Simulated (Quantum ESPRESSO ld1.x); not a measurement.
Problem. These are the eigenvalues of the occupied orbitals of an atom or ion with whole-number occupations (hartree). Calculated with ld1.x of Quantum ESPRESSO 7.5: scalar-relativistic Kohn-Sham, LDA (Slater exchange, VWN5 correlation), spin-unpolarised, spherical densities, point nucleus.

1s: -4989.27
2s: -956.987
2p: -775.012
3s: -247.129
3p: -197.421
3d: -158.739
4s: -65.9208
4p: -49.7458
4d: -35.0313
4f: -19.9483
5s: -15.8034
5p: -10.6403
5d: -5.65546
6s: -3.08618
6p: -1.87477
5f: -1.15472

Which element is it, and in what charge state? The configuration may be excited.

Solution. Z = 98, californium, charge +3: Cf3+ in [Hg] 5f10 6p5. The list shows which subshells hold electrons but not how many an open one holds; the 1s level, -4989.3 hartree, gives Z - s = 99.9 by -(Z - s)^2/2, which with screening and relativity narrows Z to a few neighbours, and the depths of the outer levels then fix element, charge and occupations together.

Run time: the calculation behind this needed 0.85 s (wall time) on one thread (processor not recorded).
